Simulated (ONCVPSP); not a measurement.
## aluminium ONCV: all-electron and pseudo phase curves

| Quantity | Value |
| --- | --- |
| Element | Al |
| Generator | ONCVPSP 4.0.1 |
| Type | optimised norm-conserving Vanderbilt (ONCV) |
| Functional | PBE |
| Relativity | non-relativistic |
| Frozen core | [He] |
| Valence charge | 11 |
| Reference configuration | 2s2 2p6 3s2 3p1 |
| Partial waves | 2s+3s: rc 1.25 bohr, ncon 4, nbas 7, qcut 7.8 1/bohr, 2 projectors; 2p+3p: rc 1.30 bohr, ncon 3, nbas 6, qcut 13 1/bohr, 3 projectors, debl 1.1 Ha; d scattering state at 0.43 Ha: rc 1.05 bohr, ncon 4, nbas 7, qcut 10.6 1/bohr, 2 projectors, debl 0.5 Ha |
| Local potential | polynomial inside 0.80 bohr (lpopt 5, dvloc0 0 Ha) |
| Core correction | none |

The phase is arctan(r·R′/R) of the radial function R(r), unwrapped; energies in Ha, scanned from -5 to 5 Ha. A pole is an energy at which the radial function vanishes at the test radius. The pseudo phase is shifted by a multiple of π to meet the all-electron one at the reference energy, and phase errors are pseudo minus all-electron; the curves can meet again beyond the range given. Levels narrower than the energy grid can be missing from the lists of poles.

Question: For each channel, where are the poles, and over which energies does the pseudopotential scatter like the atom?

Answer:

```tsv
channel	radius (bohr)	reference energy (Ha)	poles, all-electron	poles, pseudo	unbroken range about the reference energy with phases within 0.05 rad	phase error 1 Ha above the reference energy (rad)
s	1.27	-0.28	-3.61	-3.61	the whole range	-0.000
p	1.32	-0.10	-2.29	-2.29	the whole range	+0.000
d	1.07	0.43	none	none	the whole range	+0.000
```

Phases in the p channel:

| E (Ha) | all-electron | pseudo |
| --- | --- | --- |
| -4.96 | 1.185 | 1.185 |
| -4.72 | 1.162 | 1.162 |
| -4.48 | 1.134 | 1.134 |
| -4.24 | 1.098 | 1.098 |
| -4.00 | 1.050 | 1.050 |
| -3.76 | 0.981 | 0.981 |
| -3.52 | 0.870 | 0.870 |
| -3.28 | 0.662 | 0.662 |
| -3.04 | 0.180 | 0.179 |
| -2.80 | -0.717 | -0.717 |
| -2.56 | -1.298 | -1.298 |
| -2.32 | -1.548 | -1.548 |
| -2.08 | -1.682 | -1.682 |
| -1.84 | -1.771 | -1.771 |
| -1.60 | -1.841 | -1.841 |
| -1.36 | -1.902 | -1.902 |
| -1.12 | -1.962 | -1.962 |
| -0.88 | -2.024 | -2.024 |
| -0.64 | -2.091 | -2.091 |
| -0.40 | -2.170 | -2.170 |
| -0.16 | -2.263 | -2.263 |
| 0.08 | -2.378 | -2.378 |
| 0.32 | -2.522 | -2.522 |
| 0.56 | -2.702 | -2.702 |
| 0.80 | -2.921 | -2.921 |
| 1.04 | -3.169 | -3.169 |
| 1.28 | -3.422 | -3.422 |
| 1.52 | -3.651 | -3.651 |
| 1.76 | -3.842 | -3.842 |
| 2.00 | -3.994 | -3.994 |
| 2.24 | -4.113 | -4.113 |
| 2.48 | -4.207 | -4.207 |
| 2.72 | -4.283 | -4.283 |
| 2.96 | -4.344 | -4.344 |
| 3.20 | -4.395 | -4.395 |
| 3.44 | -4.437 | -4.437 |
| 3.68 | -4.474 | -4.474 |
| 3.92 | -4.505 | -4.505 |
| 4.16 | -4.533 | -4.533 |
| 4.40 | -4.557 | -4.557 |
| 4.64 | -4.579 | -4.579 |
| 4.88 | -4.599 | -4.599 |

Run time: the ONCVPSP run behind this took 2.9 s of wall time on one thread (processor not recorded).
